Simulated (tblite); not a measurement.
C3H9GeO3, charge +1, singlet, at a GFN2-xTB geometry (a state made from the parent by changing its charge); tblite 0.6.0 with GFN1-xTB.

Here is a job for tblite.
```
$ tblite run mol.xyz --method gfn1 --charge 1 --spin 0 --guess eeq --json tblite.json --no-restart

# file mol.xyz
16

C     -0.74388521     2.76160370    -0.20125238
O      0.18274321     1.68290971     0.02205866
Ge     0.00490598    -0.00113897    -0.02863769
O      1.33734252    -0.99923524     0.28603754
C      2.73782390    -0.71705205     0.46241149
O     -1.53890434    -0.68031289    -0.18747387
C     -1.99486764    -2.04348597    -0.26459249
H     -0.82514735     2.97071131    -1.26747965
H     -1.72801615     2.55501367     0.21912194
H     -0.29912505     3.61493199     0.31346110
H      2.90681703     0.18938977     1.04354105
H      3.12300314    -1.57872069     1.01017635
H      3.23004283    -0.64146503    -0.50668615
H     -3.04095694    -2.00004349     0.04310337
H     -1.92272908    -2.40415330    -1.29019322
H     -1.44475711    -2.70250376     0.40698270
```

It wrote (shortened):

```
xTB calculator
 | screened Coulomb repulsion
 | Coulomb electrostatics
 |  * isotropic Klopman-Ohno-Mataga-Nishimoto electrostatics
 |  * onsite third-order electrostatics
 | DFT-D3(BJ) dispersion correction

halogen bonding energy    0.0000000000000E+00 Eh
repulsion energy          1.9897730516666E-01 Eh
dispersion energy        -4.9356806925988E-03 Eh
number of electrons       4.2000000000000E+01 e
integral cutoff           4.0000000000000E+01 bohr

------------------------------------------------------------
  cycle        total energy    energy error   density error
------------------------------------------------------------
      1     -26.43352423908  -2.6627566E+01   4.7644774E-01
      2     -26.43662264799  -3.0984089E-03   2.8917142E-01
      3     -25.05869227064   1.3779304E+00   4.1205360E-01
      4     -26.44418285195  -1.3854906E+00   6.0059630E-02
      5     -26.47351561289  -2.9332761E-02   2.3026229E-02
      6     -26.47701715967  -3.5015468E-03   1.5294491E-02
      7     -26.47878644882  -1.7692892E-03   7.4250472E-03
      8     -26.47928338091  -4.9693209E-04   2.4174064E-03
      9     -26.47933867681  -5.5295897E-05   2.6645101E-04
     10     -26.47933929878  -6.2197060E-07   3.7191140E-05
     11     -26.47933931130  -1.2515855E-08   5.1016150E-06
------------------------------------------------------------

electronic energy        -2.6673380935772E+01 Eh
total energy             -2.6479339311298E+01 Eh

Post processing:
 | Mayer-Wiberg bond orders

[Info] JSON dump of results written to 'tblite.json'
```
